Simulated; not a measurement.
GeC6⁺. The state is a doublet with charge 1. Geometry relaxed at PBE0-D4/def2-SVP.

```xyz
7

Ge    1.5947   -1.0486    1.7800
C    -1.3459    0.0622    0.5892
C     1.0458   -0.2559    0.0690
C    -1.2648    0.5348   -0.6568
C    -0.4898    0.7713   -1.6879
C    -0.0929   -0.3573    0.9595
C     0.5529    0.2934   -1.0529
```

The structure comes from a short search, and lower isomers may exist.

Question: Estimate the harmonic wavenumbers at UKS PBE0-D4/def2-SVP (unscaled). Is this a minimum?

Answer: 145, 271, 363, 455, 490, 523, 566, 635, 664, 1032, 1219, 1276, 1392, 1642, 1845 cm⁻¹. Yes, no mode is imaginary beyond noise. Zero-point energy 74.9 kJ/mol. It took 91 s on 4 threads of Arm Neoverse V1 on a shared host.
